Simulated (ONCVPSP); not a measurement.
**Sn: ONCV pseudisation with PBE, scalar-relativistic reference atom.**

Input for ONCVPSP 4.0.1:

```
# ATOM AND REFERENCE CONFIGURATION
# atsym  z   nc   nv     iexc    psfile
  Sn 50.00    9    1        4      upf
#
#   n    l    f
    1    0    2.00
    2    0    2.00
    2    1    6.00
    3    0    2.00
    3    1    6.00
    3    2   10.00
    4    0    2.00
    4    1    6.00
    4    2   10.00
    5    0    2.00
#
# PSEUDOPOTENTIAL AND OPTIMIZATION
# lmax
    2
#
#   l,   rc,      ep,       ncon, nbas, qcut
    0    1.90    0.00    4    7    4.40
    1    1.95    0.30    4    7    4.10
    2    1.80    0.11    4    8    5.00
#
# LOCAL POTENTIAL
# lloc, lpopt,  rc(5),   dvloc0
    4    5    1.35    4.00
#
# VANDERBILT-KLEINMAN-BYLANDER PROJECTORs
# l, nproj, debl
    0    2    1.00
    1    2    1.50
    2    2    0.90
#
# MODEL CORE CHARGE
# icmod, fcfact, rcfact
    0    0.00    0.00
#
# LOG DERIVATIVE ANALYSIS
# epsh1, epsh2, depsh
   -2.00    5.00    0.02
#
# OUTPUT GRID
# rlmax, drl
    6.00    0.01
#
# TEST CONFIGURATIONS
# ncnf
    4
# nvcnf
#   n    l    f
    2
    5    0    2.00
    5    1    2.00
#
    2
    5    0    2.00
    5    1    1.00
#
    1
    5    0    1.00
#
    2
    5    0    1.00
    5    1    3.00
#
```

Command:

```bash
oncvpsp.x < Sn.dat > Sn.out
```

Output (shortened: citation, most of the input echo, consistency checks and plot data are left out):

```
ONCVPSP  (Optimized Norm-Conservinng Vanderbilt PSeudopotential)
scalar-relativistic version 4.0.1

#   n    l    f        energy (Ha)
    1    0    2.00    -1.0669040E+03
    2    0    2.00    -1.6161072E+02
    2    1    6.00    -1.4514178E+02
    3    0    2.00    -3.1705833E+01
    3    1    6.00    -2.6324328E+01
    3    2   10.00    -1.8041404E+01
    4    0    2.00    -5.5633395E+00
    4    1    6.00    -3.9378037E+00
    4    2   10.00    -1.5878882E+00
    5    0    2.00    -9.5884427E-01

Reference configufation results
  iterations    22
  all-electron total energy (Ha)   -6.17643687D+03

Begin loop to  construct optimized pseudo wave functions
and semi-local pseudopoentials for all angular momenta

   Wellstate for l =  0  n =  6
     eigenvalue =   0.0412
     asymptotic potential =   0.5412
     half-point radius =  3.4235

Calculating optimized projector #   1

 for l=   0

    Fraction of norm inside rc  0.356146
    Optimizing pswf for qcut=   4.41 a_B^-1,  ecut=   9.71 Ha
    Residual kinetic energy error=  5.19D-05 Ha
 ERROR pspot:  first pseudo wave function has node,          program will stop
 ERROR pspot: try changing psp parameters for this l
```

The run stopped because the optimised pseudo-wave of the first projector has a node, so the radial equation cannot be inverted for a potential.

The run took about 0.43 s on one core of a shared server CPU.
